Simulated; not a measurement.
Results of a calculation; reference values are marked as such.
Ionisation ladder of californium, from Cf44+ to Cf65+. Each ion is in the ground configuration listed by NIST, and IE = E(next ion) - E(this ion). Code: a radial shooting solver on a logarithmic mesh with Libxc functionals. Model: Dirac Kohn-Sham, BLYP, spin-unpolarised, spherical densities, finite nucleus; open shells fill j = l - 1/2 first; Fermi nuclear charge, rms radius 5.84 fm (estimated from 0.836 A^(1/3) + 0.57 fm).

[
 {"species": "Cf44+", "configuration": "[Kr] 4d10 4f8", "E (hartree)": "-31916.7037", "IE, Delta-SCF (eV)": "2191.4", "-e(HOMO) (eV)": "2152.6", "HOMO": "4f7/2", "<r> HOMO (bohr)": "0.287", "IE, NIST (eV)": "2130", "kind": "theory", "error (eV)": "+61.4"},
 {"species": "Cf45+", "configuration": "[Kr] 4d10 4f7", "E (hartree)": "-31836.1698", "IE, Delta-SCF (eV)": "2269.9", "-e(HOMO) (eV)": "2230.5", "HOMO": "4f7/2", "<r> HOMO (bohr)": "0.285", "IE, NIST (eV)": "2220", "kind": "theory", "error (eV)": "+49.9"},
 {"species": "Cf46+", "configuration": "[Kr] 4d10 4f6", "E (hartree)": "-31752.7533", "IE, Delta-SCF (eV)": "2371.1", "-e(HOMO) (eV)": "2330.8", "HOMO": "4f5/2", "<r> HOMO (bohr)": "0.278", "IE, NIST (eV)": "2320", "kind": "theory", "error (eV)": "+51.1"},
 {"species": "Cf47+", "configuration": "[Kr] 4d10 4f5", "E (hartree)": "-31665.6157", "IE, Delta-SCF (eV)": "2452.5", "-e(HOMO) (eV)": "2411.7", "HOMO": "4f5/2", "<r> HOMO (bohr)": "0.276", "IE, NIST (eV)": "2410", "kind": "theory", "error (eV)": "+42.5"},
 {"species": "Cf48+", "configuration": "[Kr] 4d10 4f4", "E (hartree)": "-31575.4875", "IE, Delta-SCF (eV)": "2534.9", "-e(HOMO) (eV)": "2493.5", "HOMO": "4f5/2", "<r> HOMO (bohr)": "0.274", "IE, NIST (eV)": "2490", "kind": "theory", "error (eV)": "+44.9"},
 {"species": "Cf49+", "configuration": "[Kr] 4d10 4f3", "E (hartree)": "-31482.3313", "IE, Delta-SCF (eV)": "2618.3", "-e(HOMO) (eV)": "2576.4", "HOMO": "4f5/2", "<r> HOMO (bohr)": "0.272", "IE, NIST (eV)": "2580", "kind": "theory", "error (eV)": "+38.3"},
 {"species": "Cf50+", "configuration": "[Kr] 4d10 4f2", "E (hartree)": "-31386.1100", "IE, Delta-SCF (eV)": "2702.7", "-e(HOMO) (eV)": "2660.4", "HOMO": "4f5/2", "<r> HOMO (bohr)": "0.269", "IE, NIST (eV)": "2670", "kind": "theory", "error (eV)": "+32.7"},
 {"species": "Cf51+", "configuration": "[Kr] 4d10 4f1", "E (hartree)": "-31286.7868", "IE, Delta-SCF (eV)": "2788.1", "-e(HOMO) (eV)": "2745.3", "HOMO": "4f5/2", "<r> HOMO (bohr)": "0.267", "IE, NIST (eV)": "2750", "kind": "theory", "error (eV)": "+38.1"},
 {"species": "Cf52+", "configuration": "[Kr] 4d10", "E (hartree)": "-31184.3254", "IE, Delta-SCF (eV)": "3188.1", "-e(HOMO) (eV)": "3149.1", "HOMO": "4d5/2", "<r> HOMO (bohr)": "0.293", "IE, NIST (eV)": "3186", "kind": "theory", "error (eV)": "+2.1"},
 {"species": "Cf53+", "configuration": "[Kr] 4d9", "E (hartree)": "-31067.1641", "IE, Delta-SCF (eV)": "3266.6", "-e(HOMO) (eV)": "3227.3", "HOMO": "4d5/2", "<r> HOMO (bohr)": "0.292", "IE, NIST (eV)": "3261", "kind": "theory", "error (eV)": "+5.6"},
 {"species": "Cf54+", "configuration": "[Kr] 4d8", "E (hartree)": "-30947.1188", "IE, Delta-SCF (eV)": "3345.6", "-e(HOMO) (eV)": "3306.0", "HOMO": "4d5/2", "<r> HOMO (bohr)": "0.290", "IE, NIST (eV)": "3340", "kind": "theory", "error (eV)": "+5.6"},
 {"species": "Cf55+", "configuration": "[Kr] 4d7", "E (hartree)": "-30824.1686", "IE, Delta-SCF (eV)": "3425.3", "-e(HOMO) (eV)": "3385.4", "HOMO": "4d5/2", "<r> HOMO (bohr)": "0.289", "IE, NIST (eV)": "3424", "kind": "theory", "error (eV)": "+1.3"},
 {"species": "Cf56+", "configuration": "[Kr] 4d6", "E (hartree)": "-30698.2930", "IE, Delta-SCF (eV)": "3505.4", "-e(HOMO) (eV)": "3465.2", "HOMO": "4d5/2", "<r> HOMO (bohr)": "0.287", "IE, NIST (eV)": "3503", "kind": "theory", "error (eV)": "+2.4"},
 {"species": "Cf57+", "configuration": "[Kr] 4d5", "E (hartree)": "-30569.4715", "IE, Delta-SCF (eV)": "3586.1", "-e(HOMO) (eV)": "3545.7", "HOMO": "4d5/2", "<r> HOMO (bohr)": "0.286", "IE, NIST (eV)": "3581", "kind": "theory", "error (eV)": "+5.1"},
 {"species": "Cf58+", "configuration": "[Kr] 4d4", "E (hartree)": "-30437.6842", "IE, Delta-SCF (eV)": "3751.8", "-e(HOMO) (eV)": "3710.1", "HOMO": "4d3/2", "<r> HOMO (bohr)": "0.277", "IE, NIST (eV)": "3747", "kind": "theory", "error (eV)": "+4.8"},
 {"species": "Cf59+", "configuration": "[Kr] 4d3", "E (hartree)": "-30299.8078", "IE, Delta-SCF (eV)": "3835.7", "-e(HOMO) (eV)": "3793.7", "HOMO": "4d3/2", "<r> HOMO (bohr)": "0.275", "IE, NIST (eV)": "3828", "kind": "theory", "error (eV)": "+7.7"},
 {"species": "Cf60+", "configuration": "[Kr] 4d2", "E (hartree)": "-30158.8486", "IE, Delta-SCF (eV)": "3920.1", "-e(HOMO) (eV)": "3877.8", "HOMO": "4d3/2", "<r> HOMO (bohr)": "0.274", "IE, NIST (eV)": "3915", "kind": "theory", "error (eV)": "+5.1"},
 {"species": "Cf61+", "configuration": "[Kr] 4d1", "E (hartree)": "-30014.7872", "IE, Delta-SCF (eV)": "4005.0", "-e(HOMO) (eV)": "3962.5", "HOMO": "4d3/2", "<r> HOMO (bohr)": "0.273", "IE, NIST (eV)": "3998", "kind": "theory", "error (eV)": "+7.0"},
 {"species": "Cf62+", "configuration": "[Kr]", "E (hartree)": "-29867.6045", "IE, Delta-SCF (eV)": "4336.2", "-e(HOMO) (eV)": "4295.7", "HOMO": "4p3/2", "<r> HOMO (bohr)": "0.285", "IE, NIST (eV)": "4329", "kind": "theory", "error (eV)": "+7.2"},
 {"species": "Cf63+", "configuration": "[Ar] 3d10 4s2 4p5", "E (hartree)": "-29708.2510", "IE, Delta-SCF (eV)": "4417.5", "-e(HOMO) (eV)": "4376.8", "HOMO": "4p3/2", "<r> HOMO (bohr)": "0.284", "IE, NIST (eV)": "4407", "kind": "theory", "error (eV)": "+10.5"},
 {"species": "Cf64+", "configuration": "[Ar] 3d10 4s2 4p4", "E (hartree)": "-29545.9103", "IE, Delta-SCF (eV)": "4499.0", "-e(HOMO) (eV)": "4458.2", "HOMO": "4p3/2", "<r> HOMO (bohr)": "0.283", "IE, NIST (eV)": "4494", "kind": "theory", "error (eV)": "+5.0"},
 {"species": "Cf65+", "configuration": "[Ar] 3d10 4s2 4p3", "E (hartree)": "-29380.5758", "IE, Delta-SCF (eV)": "4580.6", "-e(HOMO) (eV)": "4539.8", "HOMO": "4p3/2", "<r> HOMO (bohr)": "0.282", "IE, NIST (eV)": "4570", "kind": "theory", "error (eV)": "+10.6"}
]

Reference values: NIST Atomic Spectra Database (exp. = measured, semi-emp. = semi-empirical, theory = theoretical value adopted there). The ionisation energy per charge of the ion left behind rises most, in proportion, at Cf52+ ([Kr] 4d10), from 53.618 to 60.153 eV. Spin polarisation and multiplet splitting are left out, so open shells lie too high by an amount that depends on their filling.

Beside tabulated values, note that spin-unpolarised runs miss the spin-polarisation part of the exchange energy of open shells.

Cost: 23 timed runs behind this needed 0.08 to 0.11 s of wall time each (median 0.1 s), on one thread (processor not recorded).
